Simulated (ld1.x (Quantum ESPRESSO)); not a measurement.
# Pseudopotential generation for tellurium: PAW, LDA (PZ), fully relativistic.

ld1.x (Quantum ESPRESSO) 7.5 was run on this input:

```
&input
   title='Te', zed=52., rel=2, dft='PZ', iswitch=3,
   config='[Kr] 4d10 5s2 5p4 5d-2', rel_dist='average',
   nld=5, rlderiv=2.15, eminld=-3.0, emaxld=5.0, deld=0.02
 /
 &inputp
   pseudotype=3, lpaw=.true., tm=.true., lloc=-1, rcloc=1.25,
   nlcc=.false.,
   which_augfun='BESSEL', rmatch_augfun=1.20,
   file_pseudopw='Te.UPF', file_wfcaegen='ae.wfc', file_wfcncgen='nc.wfc', file_beta='beta', file_chi='chi', file_wfcusgen='us.wfc'
 /
6
5S  1  0   2.00   0.00  1.40  1.95  0.0
5S  1  0   0.00   0.55  1.40  1.95  0.0
5P  2  1   4.00   0.00  1.40  1.60  0.0
5P  2  1   0.00   2.55  1.40  1.60  0.0
5D  3  2  -2.00   0.20  1.35  1.85  0.0
5D  3  2  -2.00   2.65  1.35  1.85  0.0
 &test
   configts(1)='5s2 5p4'
 /
```

Command:

```bash
ld1.x < Te.in > Te.out
```

Resulting log (shortened: banner, matrices, multipoles, cross overlaps and the repeated all-electron block are left out):

```
[... start of the log left out ...]

       r > 1.49 : true rho core
       r < 1.49 : rho core = a sin(br)/r    a=   6.44  b=   1.81

      Integrated core pseudo-charge :   6.81

     Fully relativistic calculation: |psi|^2

     Wfc 5S LC norm =  0.99989779 SC norm =  0.00009803 missing  0.00000418
     Speed at rcutus      0.798 a.u.,  v/c =  0.005826,  (v/c)^2 =  0.00003394

     Wfc 5P LC norm =  0.99993403 SC norm =  0.00006565 missing  0.00000032
     Speed at rcutus      1.037 a.u.,  v/c =  0.007568,  (v/c)^2 =  0.00005728

     Wfc 5P LC norm =  0.99994051 SC norm =  0.00005213 missing  0.00000735
     Speed at rcutus      0.958 a.u.,  v/c =  0.006994,  (v/c)^2 =  0.00004891
      Wfc-us  5S rcutus= 1.962  Estimated cut-off energy=    12.01 Ry
      Wfc-us  5S rcutus= 1.962  Estimated cut-off energy=    15.24 Ry
      Wfc-us  5P rcutus= 1.606  Estimated cut-off energy=    26.91 Ry
      Wfc-us  5P rcutus= 1.606  Estimated cut-off energy=    26.49 Ry
      Wfc-us  5P rcutus= 1.606  Estimated cut-off energy=    30.59 Ry
      Wfc-us  5P rcutus= 1.606  Estimated cut-off energy=    29.89 Ry
      Wfc-us  5D rcutus= 1.866  Estimated cut-off energy=    28.58 Ry
      Wfc-us  5D rcutus= 1.866  Estimated cut-off energy=    28.45 Ry
      Wfc-us  5D rcutus= 1.866  Estimated cut-off energy=    31.38 Ry
      Wfc-us  5D rcutus= 1.866  Estimated cut-off energy=    31.25 Ry

     Required augmentation: BESSEL   radius:    1.200000
     Suggested rho cutoff for augmentation:  68.41 Ry

 %%%%%%%%%%%%%%%%%%%%%%%%%%%%%%%%%%%%%%%%%%%%%%%%%%%%%%%%%%%%%%%%%%%%%%%%%%%%%%
     Error in routine new_paw_hamiltonian (1):
     negative rho
 %%%%%%%%%%%%%%%%%%%%%%%%%%%%%%%%%%%%%%%%%%%%%%%%%%%%%%%%%%%%%%%%%%%%%%%%%%%%%%

     stopping ...
```

The run stopped because the spherical valence density built from the smooth waves and the augmentation charge turned negative at some radius.

The run took about 0.17 s on one core of a shared server CPU.
